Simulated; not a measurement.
**Nudged elastic band run: B$_{9}$AsN$_{9}$**

input.yaml

```yaml
crystal:
  lattice:
    - [7.53, 0.0, 0.0]
    - [-3.765, 6.521171, 0.0]
    - [0.0, 0.0, 13.0]
  atoms:
    - { symbol: B, position: [-0.00736294, -0.00345954, 0.07786741] }
    - { symbol: "N", position: [0.21942337, 0.10907203, 0.08599253] }
    - { symbol: B, position: [-0.00060347, 0.3350857, 0.07313892] }
    - { symbol: "N", position: [0.21965115, 0.44604019, 0.07647442] }
    - { symbol: B, position: [-0.00192285, 0.6664054, 0.07035783] }
    - { symbol: "N", position: [0.22029441, 0.77729982, 0.07075737] }
    - { symbol: B, position: [0.33366562, -0.00347117, 0.07787348] }
    - { symbol: "N", position: [0.55422291, 0.1114423, 0.0746997] }
    - { symbol: B, position: [0.33425977, 0.3387696, 0.09586968] }
    - { symbol: "N", position: [0.55614728, 0.44603127, 0.07657958] }
    - { symbol: B, position: [0.33131922, 0.66586933, 0.07351326] }
    - { symbol: "N", position: [0.55398576, 0.77819545, 0.07519399] }
    - { symbol: B, position: [0.66467626, -0.00042386, 0.07429641] }
    - { symbol: "N", position: [0.88698997, 0.11145247, 0.07464533] }
    - { symbol: B, position: [0.66542695, 0.33507654, 0.07319776] }
    - { symbol: "N", position: [0.88728566, 0.44483647, 0.06935437] }
    - { symbol: B, position: [0.66434302, 0.66587047, 0.07357455] }
    - { symbol: "N", position: [0.88677919, 0.77730462, 0.07078755] }
    - { symbol: As, position: [0.241322, 0.15323122, 0.24428785], spin: 0.24 }
magnetization:
  spin_polarized: true
basis:
  ecutwfc: 420.0
kpoints:
  mp_grid: { grid: [2, 2, 1] }
hamiltonian:
  xc: pbesol
  pseudopotentials: { kind: paw, paw: { folder: soft_1 } }
scf:
  occupations: { method: gaussian, width: 0.02 }
  lower_state_search: "off"
neb:
  images: 5
  f_tol: 0.05
  initial_path: linear
  max_iterations: 46
  final_atoms:
    - { symbol: B, position: [-0.00192284, -0.00026125, 0.07035783] }
    - { symbol: "N", position: [0.22029442, 0.11063317, 0.07075737] }
    - { symbol: B, position: [-0.00736293, 0.32987381, 0.07786741] }
    - { symbol: "N", position: [0.21942338, 0.44240538, 0.08599253] }
    - { symbol: B, position: [-0.00060346, 0.66841905, 0.07313892] }
    - { symbol: "N", position: [0.21965116, 0.77937354, 0.07647442] }
    - { symbol: B, position: [0.33131923, -0.00079732, 0.07351326] }
    - { symbol: "N", position: [0.55398577, 0.1115288, 0.07519399] }
    - { symbol: B, position: [0.33366563, 0.32986218, 0.07787348] }
    - { symbol: "N", position: [0.55422292, 0.44477565, 0.0746997] }
    - { symbol: B, position: [0.33425978, 0.67210295, 0.09586968] }
    - { symbol: "N", position: [0.55614729, 0.77936462, 0.07657958] }
    - { symbol: B, position: [0.66434303, -0.00079618, 0.07357455] }
    - { symbol: "N", position: [0.8867792, 0.11063797, 0.07078755] }
    - { symbol: B, position: [0.66467627, 0.33290949, 0.07429641] }
    - { symbol: "N", position: [0.88698998, 0.44478582, 0.07464533] }
    - { symbol: B, position: [0.66542696, 0.66840989, 0.07319776] }
    - { symbol: "N", position: [0.88728567, 0.77816982, 0.06935437] }
    - { symbol: As, position: [0.24132201, 0.48656457, 0.24428785] }
  order_check: true
```

Launched with:

```bash
$ dft run input.yaml --threads 2 --pin off --max-ram 5120MiB --backend cpu --events-out ev --progress --plain --runs-dir out
```

Output, in part (warnings, iteration lines):

```
NEB end point (image 0): max|allowed force component| = 7.402e-3 eV/Å (the criterion of neb.relax_end_points is 1.000e-2)
NEB end point (image 6): max|allowed force component| = 7.403e-3 eV/Å (the criterion of neb.relax_end_points is 1.000e-2)
NEB iter   1: max|band force component| = 1.549e0 eV/Å  barrier→ = 0.8618 eV  barrier← = 0.8618 eV  Δτ_max = 0.1296 Å  (113 SCF iters)
NEB iter   2: max|band force component| = 6.537e-1 eV/Å  barrier→ = 0.6335 eV  barrier← = 0.6335 eV  Δτ_max = 0.1949 Å  (62 SCF iters)
NEB iter   3: max|band force component| = 9.876e-1 eV/Å  barrier→ = 0.6447 eV  barrier← = 0.6447 eV  Δτ_max = 0.0981 Å  (59 SCF iters)
NEB iter   4: max|band force component| = 9.391e-1 eV/Å  barrier→ = 0.5848 eV  barrier← = 0.5848 eV  CI = image 2  Δτ_max = 0.1005 Å  (55 SCF iters)
NEB iter   5: max|band force component| = 1.391e0 eV/Å  barrier→ = 0.5821 eV  barrier← = 0.5821 eV  CI = image 2  Δτ_max = 0.1962 Å  (54 SCF iters)
NEB iter   6: max|band force component| = 1.260e0 eV/Å  barrier→ = 0.6765 eV  barrier← = 0.6765 eV  CI = image 2  Δτ_max = 0.2000 Å  (59 SCF iters)
NEB iter   7: max|band force component| = 1.061e0 eV/Å  barrier→ = 0.7729 eV  barrier← = 0.7729 eV  CI = image 2  Δτ_max = 0.1996 Å  (57 SCF iters)
NEB iter   8: max|band force component| = 7.344e-1 eV/Å  barrier→ = 0.7747 eV  barrier← = 0.7747 eV  CI = image 2  Δτ_max = 0.0496 Å  (56 SCF iters)
[... lines left out ...]
NEB iter  41: max|band force component| = 5.735e-1 eV/Å  barrier→ = 0.5023 eV  barrier← = 0.5023 eV  CI = image 3  Δτ_max = 0.2000 Å  (60 SCF iters)
```

The run was cut off at its time limit. The band didn't meet its force threshold, so its energies are provisional: the largest band force was still 0.57 eV/Å, and over the last iterations the top stayed at 0.50 eV. Neighbouring images lie up to 1.9 Å apart, so the band is torn or far too coarse. Inner images lie below an end point, which means an intermediate or an end that isn't the lowest structure nearby. Limits of this set-up: coarse k mesh, slab without dipole correction, PAW files made for another functional, a typed lattice constant that wasn't relaxed here.

Final band (atoms are numbered from 1 in the order of the input):

```
image  path coordinate (Å)  energy (eV)  N2–As19 (Å)  N4–As19 (Å)  B11–As19 (Å)
    0                 0.00         0.00         2.08         3.16          4.20
    1                 1.90        -0.02         3.15         4.42          3.51
    2                 3.66         0.50         2.94         3.79          4.73
    3                 5.43         0.50         3.61         3.10          3.62
    4                 6.08         0.08         3.03         2.88          3.45
    5                 6.83         0.04         3.07         2.13          2.85
    6                 7.57         0.00         3.56         2.08          2.28
```

Time of the run: 52 min on 2 threads of INTEL(R) XEON(R) PLATINUM 8581C CPU @ 2.10GHz (Emerald Rapids) (shared host), peak memory 2.4 GiB.
